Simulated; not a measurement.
Reactions of `O[C](=S)[InH][F]`.

Program: an electronic-structure code. Geometries: PBE0-D4/def2-TZVP. ΔE: electronic, gas phase. CBS: MP2 limit from def2 TZ/QZ plus the TZ coupled-cluster correction, frozen cores. This one scheme is used for every species, atoms too. DFT in def2-TZVPP. B3LYP here is the variant with VWN-RPA as its local correlation; programs differ in this. No spin–orbit coupling; open shells (•) take unrestricted orbitals. Spin–orbit coupling would lower the free atoms: a little for C, F, O, S; strongly for In. Elements past krypton have def2 core potentials. Bonds to Ge, I, In are less sure, by a few kJ/mol each and by 10 to 20 or more in all where they break to atoms, as the def2 sets lack core-valence functions. Scalar relativity is left out up to krypton. One conformer a species, not always the lowest.

```
                                                           reaction  ωB97M-V (kJ/mol)  B3LYP-D4 (kJ/mol)  HF/CBS(def2) (kJ/mol)
                `O[C](=S)[InH][F]` → C• + F• + 2 H• + In• + O• + S•              2300               2266                   1424
            `O[C](=S)[InH][F]` + `N#CO` → `N#C[O][InH][F]` + `OC=S`               -54                -53                    -97
                  `O[C](=S)[InH][F]` + H–F → `[F][InH][F]` + `OC=S`               -53                -49                    -94
                 `O[C](=S)[InH][F]` + HCl → `[F][InH][Cl]` + `OC=S`              -108               -102                   -155
`O[C](=S)[InH][F]` + `[OH][GeH3]` → `OC(=S)[O][GeH3]` + `[F][InH2]`               -20                -12                    -52
                 `O[C](=S)[InH][F]` + H₂S → `[F][InH][SH]` + `OC=S`               -85                -80                   -117
                     `O[C](=S)[InH][F]` + H₂ → `OC=S` + `[F][InH2]`               -16                 -9                    -60
                 `O[C](=S)[InH][F]` + H₂O → `[OH][InH][F]` + `OC=S`               -17                -13                    -48
              `O[C](=S)[InH][F]` + `CI` → `[F][InH][CH2]I` + `OC=S`                23                 30                      6
```

Give the CCSD(T)/CBS values in the same order. (Best estimate.)

The calculation gave: 2300, -56, -46, -105, -2, -83, -7, -16, 17 kJ/mol.

Largest T1 diagnostic: 0.019, for `O[C](=S)[InH][F]`.

Wall-clock times of runs on species here (2 to 9 atoms): PBE0-D4/def2-TZVPP single point (18 runs), 0.05 to 5.5 s each on 2 to 4 threads; B97M-V/def2-TZVPP single point (16 runs), 0.15 to 17 s each on 2 to 4 threads; CCSD(T)/def2-TZVPP single point (18 runs), 0.1 s to 6.2 min each on 2 to 4 threads, plus one NVIDIA H100 GPU for 2 of the runs; PBE0-D4/def2-TZVP vibrational analysis (16 runs), 0.15 s to 3.4 min each on 2 to 4 threads. They ran on various AMD EPYC, Arm Neoverse and Intel Xeon processors (where recorded). Some hosts and some GPUs were shared, so the times are rough. The program was a development build.
